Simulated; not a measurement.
Reactions of C4H8B2, SMILES `BCBCC#C`.

Computed with an electronic-structure code on PBE0-D4/def2-TZVP structures; ΔE is electronic, products minus reactants. CCSD(T)/CBS adds triple-zeta CCSD(T) − MP2 to the extrapolated MP2 energy (def2 sets, frozen cores). This one scheme is used for every species. Functionals use def2-TZVPP. B3LYP here is the variant with VWN-RPA as its local correlation; programs differ in this. One conformer a species, not always the lowest. Close contacts that the SMILES don't draw, and that count in the energies: O···B 1.68 Å in `BCO`.

| reaction | PBE-D4 (kJ/mol) | r2SCAN-D4 (kJ/mol) | B3LYP-D4 (kJ/mol) | CCSD(T)/CBS(def2) (kJ/mol) |
| --- | --- | --- | --- | --- |
| `BCBCC#C` + H₂ → `BCBC` + `C#C` | 6 | -10 | -43 | -43 |
| `BCBCC#C` + H₂S → `BCBS` + `C#CC` | -59 | -71 | -97 | -92 |
| `BCBCC#C` + `C#CN` → `C#CCNC#C` + `BCB` | 123 | 113 | 77 | 82 |
| `BCBCC#C` + `CC` → `C#CCBCC` + `BC` | 56 | 44 | 15 | 19 |
| `BCBCC#C` + `N[SiH3]` → `BCN[SiH3]` + `BCC#C` | 148 | 140 | 100 | 110 |
| `BCBCC#C` + CH₄ → `BCBCC` + `C#C` | 81 | 69 | 38 | 34 |
| `BCBCC#C` + H₂O → `BCO` + `BCC#C` | 157 | 149 | 121 | 130 |
| `BCBCC#C` + H–F → `BCBF` + `C#CC` | -104 | -124 | -154 | -141 |

Largest T1 diagnostic: 0.016, for `BCBCC#C`.

Wall times of runs on species here (2 to 15 atoms): PBE0-D4/def2-TZVPP single point (22 runs), 0.05 to 16 s each; PBE0-D4/def2-TZVP vibrational analysis (19 runs), 0.15 s to 5.5 min each. They ran on 2 to 4 threads of various Arm Neoverse and Intel Xeon processors (where recorded). Some hosts were shared, and the program was a development build.
